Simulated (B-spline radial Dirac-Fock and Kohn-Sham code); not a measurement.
These are calculated numbers from a radial atomic solver; the model is Dirac-Fock ΔSCF + Breit + QED. Two-hole levels are in intermediate coupling, intensities from independent-particle Coulomb rates.

Task: These computed lines form the K-LL Auger spectrum of a free neutral atom. Which element, and how are the lines assigned?

| kinetic energy (eV) | relative intensity |
| --- | --- |
| 107580.1 | 62 |
| 108648.1 | 100 |
| 108716.3 | 23 |
| 109555.9 | 6 |
| 118324.5 | 23 |
| 118466.3 | 9 |
| 119390.2 | 63 |
| 129128.9 | 14 |

Result: Ds ([Rn] 5f14 6d9 7s1). From low to high energy: K-L1L1 ¹S0, K-L1L2 ³P1, K-L1L2 ³P0, K-L2L2 ³P0, K-L1L3 ¹P1, K-L1L3 ³P2, K-L2L3 ¹D2, K-L3L3 ³P2. The labels give the leading jj configuration and the leading LS term by weight; in heavy atoms the literature often keeps the label of the LS limit instead.
